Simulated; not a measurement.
Bk LXIII, 35 electrons, occupied as [Ar] 3d10 4s2 4p5. Method: scalar-relativistic Kohn-Sham, r2SCAN, spin-polarised, spherical densities, finite nucleus; open shells are filled with parallel spins first (spin-orbit coupling, left out, can overturn this in heavy ions); meta-GGA in the generalised Kohn-Sham scheme; Fermi nuclear charge, rms radius 5.82 fm (estimated from 0.836 A^(1/3) + 0.57 fm); computed with a radial shooting solver on a logarithmic mesh with Libxc functionals.

Unscreened Slater integrals over Kohn-Sham orbitals (hartree). They are taken over the spin-up orbitals.

integral     value
F0(4p,4p)   3.1805
F2(4p,4p)   1.6440
F0(4p,4s)   3.2556
G1(4p,4s)   2.1667
F0(4p,3d)   4.0134
F2(4p,3d)   1.1896
G1(4p,3d)  0.38301
G3(4p,3d)  0.39149
F0(4s,4s)   3.3407
F0(4s,3d)   4.1575
G2(4s,3d)  0.41796
F0(3d,3d)   7.1651
F2(3d,3d)   3.6789
F4(3d,3d)   2.3739

Derived for the open shells (J is the average intra-shell exchange parameter used in DFT+U). 4p: J = F2/5 = 0.3288 hartree.

Run time: the run behind this took 0.2 s of wall time on one thread (processor not recorded).
